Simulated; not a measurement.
## Molecular dynamics of BClH5NS

Input:

```yaml
crystal:
  periodic: [false, false, false]
  atoms:
    - { symbol: B, position_ang: [-0.098012, 0.193434, 0.229037] }
    - { symbol: "N", position_ang: [-0.104748, 0.039301, 1.747963] }
    - { symbol: H, position_ang: [-0.858392, -0.511516, 2.122286] }
    - { symbol: H, position_ang: [0.768806, -0.249259, 2.154039] }
    - { symbol: H, position_ang: [0.962434, 0.190218, -0.313402] }
    - { symbol: Cl, position_ang: [-1.490142, -0.584626, -0.62108] }
    - { symbol: S, position_ang: [-0.499966, 2.436109, 0.488765] }
    - { symbol: H, position_ang: [-1.834656, 2.409346, 0.429502] }
    - { symbol: H, position_ang: [-0.338922, 1.387191, 1.659789] }
basis:
  gaussian: { orbitals: def2-SVP }
hamiltonian:
  xc: hf
md:
  timestep: 0.5
  n_steps: 200
  ensemble: nve
  temperature: 300.0
  initial_velocities: maxwell_boltzmann
  seed: 3549
```

Launched with:

```bash
$ dft run input.yaml --threads 1 --pin off --max-ram 2048MiB --backend cpu --events-out ev --progress --plain --runs-dir out
```

It starts at the highest image of a converged band. Of that band: Neighbouring images differ by up to 1.3 eV, so the band resolves the path poorly. A vibrational analysis at the climbing image gives one clearly imaginary mode, 1774i cm⁻¹: a first-order saddle point.

Output, in part (one step line in 7, the closing report, with atoms numbered from 0):

```
md step     0: t =     0.00 fs  T =   300.0 K  F+E_penalty+E_count = -25545.21043857 eV  E_kin = 0.271446 eV  conserved = -25544.93899257 eV  (36 SCF iters)
md step     7: t =     3.50 fs  T =   150.1 K  F+E_penalty+E_count = -25545.07284208 eV  E_kin = 0.135777 eV  conserved = -25544.93706509 eV  (28 SCF iters)
md step    14: t =     7.00 fs  T =   279.2 K  F+E_penalty+E_count = -25545.18975674 eV  E_kin = 0.252640 eV  conserved = -25544.93711720 eV  (35 SCF iters)
md step    21: t =    10.50 fs  T =   544.0 K  F+E_penalty+E_count = -25545.43039108 eV  E_kin = 0.492203 eV  conserved = -25544.93818851 eV  (37 SCF iters)
md step    28: t =    14.00 fs  T =   909.3 K  F+E_penalty+E_count = -25545.76205173 eV  E_kin = 0.822722 eV  conserved = -25544.93932963 eV  (33 SCF iters)
md step    35: t =    17.50 fs  T =  1046.3 K  F+E_penalty+E_count = -25545.88494615 eV  E_kin = 0.946731 eV  conserved = -25544.93821515 eV  (35 SCF iters)
md step    42: t =    21.00 fs  T =  1381.0 K  F+E_penalty+E_count = -25546.18879083 eV  E_kin = 1.249569 eV  conserved = -25544.93922198 eV  (35 SCF iters)
md step    49: t =    24.50 fs  T =  1488.4 K  F+E_penalty+E_count = -25546.28459231 eV  E_kin = 1.346745 eV  conserved = -25544.93784698 eV  (34 SCF iters)
md step    56: t =    28.00 fs  T =  1544.3 K  F+E_penalty+E_count = -25546.33518419 eV  E_kin = 1.397303 eV  conserved = -25544.93788100 eV  (39 SCF iters)
md step    63: t =    31.50 fs  T =  1628.6 K  F+E_penalty+E_count = -25546.41086827 eV  E_kin = 1.473554 eV  conserved = -25544.93731417 eV  (38 SCF iters)
md step    70: t =    35.00 fs  T =  1825.6 K  F+E_penalty+E_count = -25546.58963940 eV  E_kin = 1.651816 eV  conserved = -25544.93782343 eV  (37 SCF iters)
md step    77: t =    38.50 fs  T =  1901.8 K  F+E_penalty+E_count = -25546.65982614 eV  E_kin = 1.720822 eV  conserved = -25544.93900368 eV  (36 SCF iters)
md step    84: t =    42.00 fs  T =  1738.6 K  F+E_penalty+E_count = -25546.51079737 eV  E_kin = 1.573141 eV  conserved = -25544.93765656 eV  (37 SCF iters)
md step    91: t =    45.50 fs  T =  1922.5 K  F+E_penalty+E_count = -25546.67867955 eV  E_kin = 1.739502 eV  conserved = -25544.93917789 eV  (38 SCF iters)
md step    98: t =    49.00 fs  T =  1892.2 K  F+E_penalty+E_count = -25546.65028209 eV  E_kin = 1.712121 eV  conserved = -25544.93816076 eV  (37 SCF iters)
md step   105: t =    52.50 fs  T =  1823.5 K  F+E_penalty+E_count = -25546.58777268 eV  E_kin = 1.649957 eV  conserved = -25544.93781551 eV  (35 SCF iters)
md step   112: t =    56.00 fs  T =  1951.7 K  F+E_penalty+E_count = -25546.70418867 eV  E_kin = 1.765965 eV  conserved = -25544.93822384 eV  (35 SCF iters)
md step   119: t =    59.50 fs  T =  2000.6 K  F+E_penalty+E_count = -25546.74748968 eV  E_kin = 1.810216 eV  conserved = -25544.93727318 eV  (34 SCF iters)
md step   126: t =    63.00 fs  T =  2055.9 K  F+E_penalty+E_count = -25546.79865783 eV  E_kin = 1.860212 eV  conserved = -25544.93844534 eV  (34 SCF iters)
md step   133: t =    66.50 fs  T =  1998.1 K  F+E_penalty+E_count = -25546.74539002 eV  E_kin = 1.807954 eV  conserved = -25544.93743562 eV  (35 SCF iters)
md step   140: t =    70.00 fs  T =  2086.8 K  F+E_penalty+E_count = -25546.82705949 eV  E_kin = 1.888214 eV  conserved = -25544.93884583 eV  (37 SCF iters)
md step   147: t =    73.50 fs  T =  2031.6 K  F+E_penalty+E_count = -25546.77744207 eV  E_kin = 1.838209 eV  conserved = -25544.93923263 eV  (36 SCF iters)
md step   154: t =    77.00 fs  T =  1821.5 K  F+E_penalty+E_count = -25546.58597639 eV  E_kin = 1.648129 eV  conserved = -25544.93784782 eV  (38 SCF iters)
md step   161: t =    80.50 fs  T =  1920.4 K  F+E_penalty+E_count = -25546.67647858 eV  E_kin = 1.737646 eV  conserved = -25544.93883267 eV  (37 SCF iters)
md step   168: t =    84.00 fs  T =  1940.9 K  F+E_penalty+E_count = -25546.69324176 eV  E_kin = 1.756203 eV  conserved = -25544.93703864 eV  (37 SCF iters)
md step   175: t =    87.50 fs  T =  1957.3 K  F+E_penalty+E_count = -25546.70877317 eV  E_kin = 1.771012 eV  conserved = -25544.93776127 eV  (38 SCF iters)
md step   182: t =    91.00 fs  T =  1962.1 K  F+E_penalty+E_count = -25546.71281591 eV  E_kin = 1.775376 eV  conserved = -25544.93743954 eV  (37 SCF iters)
md step   189: t =    94.50 fs  T =  2124.0 K  F+E_penalty+E_count = -25546.85997243 eV  E_kin = 1.921820 eV  conserved = -25544.93815226 eV  (36 SCF iters)
md step   196: t =    98.00 fs  T =  2141.6 K  F+E_penalty+E_count = -25546.87743940 eV  E_kin = 1.937744 eV  conserved = -25544.93969515 eV  (36 SCF iters)
md step   200: t =   100.00 fs  T =  1934.0 K  F+E_penalty+E_count = -25546.68730915 eV  E_kin = 1.749947 eV  conserved = -25544.93736178 eV  (38 SCF iters)
Total energy: -25546.68730915 eV, -938.8234424446 hartree
Atom 0 at     0.040246    -1.455136     0.370218 Å, force    -1.561572     0.662550    -0.228528 eV/Å
Atom 1 at    -0.024671    -1.702040     1.706218 Å, force    -0.863501     0.570489     2.108623 eV/Å
Atom 2 at    -0.745166    -1.403945     2.355301 Å, force     0.068762    -0.105357    -0.920794 eV/Å
Atom 3 at     0.784007    -1.895429     2.236968 Å, force     0.818934    -0.605346     0.031087 eV/Å
Atom 4 at     0.954944    -1.769239    -0.224439 Å, force     1.367722    -0.337215    -1.054652 eV/Å
Atom 5 at    -1.326775    -0.631215    -0.467715 Å, force     0.187942    -0.174035     0.083542 eV/Å
Atom 6 at    -0.773209     3.881596     0.307416 Å, force     0.122597    -2.985456     0.357034 eV/Å
Atom 7 at    -1.753847     3.244465     1.025393 Å, force     0.498191     0.815691    -0.451414 eV/Å
Atom 8 at    -0.190874     2.591061     0.099306 Å, force    -0.639075     2.158679     0.075102 eV/Å
Dipole moment:     0.205647    -0.416392     0.624658 e Å
```

The run went to its last step. The conserved energy stayed within 0.27 meV per atom of its start (net change 0.18 meV per atom), so the integration is sound. The kinetic energy rose, since the run started high on the potential surface and went downhill. It ends in pieces (BClH3N + H2S), so much of that is their flight and rotation, not heat. A run of 0.1 ps of so small a system gives no equilibrium averages. The orbitals stay closed-shell, which can raise the energy where a bond breaks towards radicals; this wasn't checked here.

Between its relaxed ends the band would form B1–S7, N2–H9 and break S7–H9. These pairs go: B1–S7 2.29 → 5.40 Å, N2–H9 1.37 → 4.59 Å, S7–H9 1.58 → 1.43 Å. In the last frame they stand as before the step (other bonds may differ from the relaxed reactants and products). It ends as BClH3N + H2S. Pairs count as bonded within 1.25 times the sum of covalent radii (0.12 Å more for H–H).

Last frame:

```xyz
9
Properties=species:S:1:pos:R:3
B 0.040 -1.455 0.370
N -0.025 -1.702 1.706
H -0.745 -1.404 2.355
H 0.784 -1.895 2.237
H 0.955 -1.769 -0.224
Cl -1.327 -0.631 -0.468
S -0.773 3.882 0.307
H -1.754 3.244 1.025
H -0.191 2.591 0.099
```

Time of the run: 5 min on 1 thread of Arm Neoverse V2, on a shared host, peak memory 0.16 GiB.
